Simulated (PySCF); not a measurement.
## Frontier levels across methods

Species: C3H5BrOSi.
Z-matrix (Å and degrees, PBE0-D3(BJ)/def2-SVP geometry), rows numbered from 1:
```
Br
C   1  1.9260
C   2  1.4874  1  113.39
C   3  1.3532  2  134.72  1     0.45
Si  4  1.8360  3   84.11  2  -179.89
O   3  1.3779  2  114.19  1  -179.60
H   2  1.0994  1  108.03  3   121.71
H   2  1.0994  1  108.10  3  -121.70
H   4  1.0858  3  128.38  2    -0.01
H   5  1.4886  4  120.54  3   107.74
H   5  1.4884  4  120.62  3  -108.29
```

Basis pcSseg-1 throughout (PySCF), one geometry. The structure is a single PBE0-D3(BJ)/def2-SVP conformer in the gas phase; no vibrational or solvent corrections. The calculation is non-relativistic, for bromine too.

Task: How do the orbital energies, the gap and the dipole change with the method?

Result: 
```json
{"method": "BLYP", "kind": "GGA", "HOMO (eV)": "-5.61", "LUMO (eV)": "-1.28", "gap (eV)": "4.33", "μ (D)": "1.04", "SCF cycles": "14"}
{"method": "B97-D", "kind": "GGA", "HOMO (eV)": "-5.75", "LUMO (eV)": "-1.32", "gap (eV)": "4.43", "μ (D)": "1.14", "SCF cycles": "14"}
{"method": "OPBE", "kind": "GGA", "HOMO (eV)": "-5.79", "LUMO (eV)": "-1.34", "gap (eV)": "4.45", "μ (D)": "1.14", "SCF cycles": "14"}
{"method": "PBE", "kind": "GGA", "HOMO (eV)": "-5.79", "LUMO (eV)": "-1.45", "gap (eV)": "4.34", "μ (D)": "1.08", "SCF cycles": "14"}
{"method": "KT3", "kind": "GGA", "HOMO (eV)": "-5.81", "LUMO (eV)": "-1.48", "gap (eV)": "4.33", "μ (D)": "1.11", "SCF cycles": "14"}
{"method": "KT2", "kind": "GGA", "HOMO (eV)": "-5.83", "LUMO (eV)": "-1.58", "gap (eV)": "4.25", "μ (D)": "1.12", "SCF cycles": "14"}
{"method": "BP86", "kind": "GGA", "HOMO (eV)": "-5.90", "LUMO (eV)": "-1.52", "gap (eV)": "4.38", "μ (D)": "1.11", "SCF cycles": "14"}
{"method": "LDA", "kind": "LDA", "HOMO (eV)": "-5.97", "LUMO (eV)": "-1.70", "gap (eV)": "4.28", "μ (D)": "1.10", "SCF cycles": "14"}
{"method": "B3LYP", "kind": "global hybrid", "HOMO (eV)": "-6.77", "LUMO (eV)": "-0.70", "gap (eV)": "6.07", "μ (D)": "1.12", "SCF cycles": "13"}
{"method": "B97-2", "kind": "global hybrid", "HOMO (eV)": "-6.78", "LUMO (eV)": "-0.52", "gap (eV)": "6.26", "μ (D)": "1.19", "SCF cycles": "13"}
{"method": "PBE0", "kind": "global hybrid", "HOMO (eV)": "-7.04", "LUMO (eV)": "-0.52", "gap (eV)": "6.52", "μ (D)": "1.17", "SCF cycles": "13"}
{"method": "mPW1PW91", "kind": "global hybrid", "HOMO (eV)": "-7.07", "LUMO (eV)": "-0.51", "gap (eV)": "6.56", "μ (D)": "1.19", "SCF cycles": "13"}
{"method": "BHandHLYP", "kind": "global hybrid", "HOMO (eV)": "-8.09", "LUMO (eV)": "0.49", "gap (eV)": "8.58", "μ (D)": "1.21", "SCF cycles": "12"}
{"method": "CAM-B3LYP", "kind": "range-separated hybrid", "HOMO (eV)": "-8.33", "LUMO (eV)": "0.59", "gap (eV)": "8.93", "μ (D)": "1.15", "SCF cycles": "12"}
{"method": "wB97X-D", "kind": "range-separated hybrid", "HOMO (eV)": "-8.90", "LUMO (eV)": "1.31", "gap (eV)": "10.21", "μ (D)": "1.21", "SCF cycles": "13"}
{"method": "HF", "kind": "Hartree–Fock", "HOMO (eV)": "-9.71", "LUMO (eV)": "2.89", "gap (eV)": "12.60", "μ (D)": "1.28", "SCF cycles": "11"}
{"method": "LC-wPBE", "kind": "range-separated hybrid", "HOMO (eV)": "-9.73", "LUMO (eV)": "1.77", "gap (eV)": "11.51", "μ (D)": "1.21", "SCF cycles": "13"}
```

The HOMO spans 4.12 eV, from BLYP down to LC-wPBE, and the gap runs from 4.25 eV (KT2) to 12.60 eV (HF). Over the methods BLYP (0 %), B97-D (0 %), OPBE (0 %), PBE (0 %), KT3 (0 %), KT2 (0 %), BP86 (0 %), LDA (0 %), B3LYP (20 %), B97-2 (21 %), PBE0 (25 %), mPW1PW91 (25 %), BHandHLYP (50 %), HF (100 %), a straight line through the gap against the share of exact exchange rises by 0.83 eV for each 10 % (correlation coefficient 0.999). The dipole ranges from 1.04 D (BLYP) to 1.28 D (HF). This basis has no diffuse functions.

Timing: 17 timed runs behind this (inputs of 11 atoms) needed 11 to 26 s of wall time each (median 22 s), on one thread of Arm Neoverse V1 or Arm Neoverse V2. Among them: HF/pcSseg-1 NMR shielding, 11 s; PBE0/pcSseg-1 NMR shielding, 16 s; LDA/pcSseg-1 NMR shielding, 20 s; KT2/pcSseg-1 NMR shielding, 24 s; KT3/pcSseg-1 NMR shielding, 25 s; LC-wPBE/pcSseg-1 NMR shielding, 26 s. The times give a sense of scale, and aren't a controlled comparison. The hosts were shared, so the times are rough.
